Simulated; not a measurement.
Reaction (substitution at a C–N bond): `FC/N=C/Cl` + `[NH2][Zn][OH]` → `[NH2][Zn][O]CF` + `N=CCl`

Computed with an electronic-structure code on PBE0-D4/def2-TZVP structures; ΔE is electronic, products minus reactants. CBS: MP2 limit from def2 TZ/QZ plus the TZ coupled-cluster correction, frozen cores. This one scheme is used for every species. Functionals use def2-TZVPP. HSE06 is defined as in plane-wave codes. Scalar relativity is left out up to krypton. One conformer a species, not always the lowest.

Q: Is it downhill or uphill in electronic energy at CCSD(T)/CBS, and by how much? (Estimate.)

A: The calculation gave: Nearly level: ΔE = +2.8 kJ/mol.

Q: What do these levels give: B97M-V, PBE0-D4, HSE06-D4, CAM-B3LYP-D4, PBE, HSE06, BHLYP, CAM-B3LYP, CCSD/def2-SVP, CCSD/def2-TZVPP, SCS-MP2/def2-QZVPP, MP2/CBS(def2)? (An estimate is asked.)

A: The calculation gave: B97M-V 0.0, PBE0-D4 4.4, HSE06-D4 4.4, CAM-B3LYP-D4 2.8, PBE 8.1, HSE06 4.3, BHLYP -1.8, CAM-B3LYP 2.7, CCSD/def2-SVP -24.5, CCSD/def2-TZVPP -1.6, SCS-MP2/def2-QZVPP 5.1, MP2/CBS(def2) 10.7 kJ/mol.

Q: What do rigid-rotor, harmonic-oscillator terms from PBE0-D4/def2-TZVP frequencies (298.15 K, 1 bar) make of the CCSD(T)/CBS value? (Best estimate.)

A: The calculation gave: ΔZPE = +0.2 kJ/mol, ΔH = +3.6 kJ/mol, ΔS = 22 J/(mol·K), ΔG = -2.9 kJ/mol. Modes under 50 cm⁻¹ make the entropy rough.

Largest T1 diagnostic among the species: 0.017.

Leaving LDA and LC-ωPBE aside and taking each functional with its dispersion term where it has one, the values, not all of them listed here, spread over 10.4 kJ/mol, from BHLYP-D4 to PBE-D4. LDA lies +5.8 kJ/mol from PBE without D4. From PBE to PBE0 (25 % exact exchange), in def2-TZVPP and without D4, ΔE moves by −3.8 kJ/mol.

Wall-clock times of runs on species here (5 to 9 atoms): PBE-D4/def2-TZVPP single point (4 runs), 1.1 to 3.1 s each on 2 to 4 threads; BHLYP-D4/def2-TZVPP single point (4 runs), 1.3 to 4.8 s each on 2 to 4 threads; B97M-V/def2-TZVPP single point (4 runs), 4.2 to 12 s each on 2 to 4 threads; CCSD(T)/def2-TZVPP single point (2 runs), 8 s to 2 min each on 2 threads. They ran on AMD EPYC 7R13 or Arm Neoverse V1 (where recorded). Some hosts were shared, and the program was a development build.
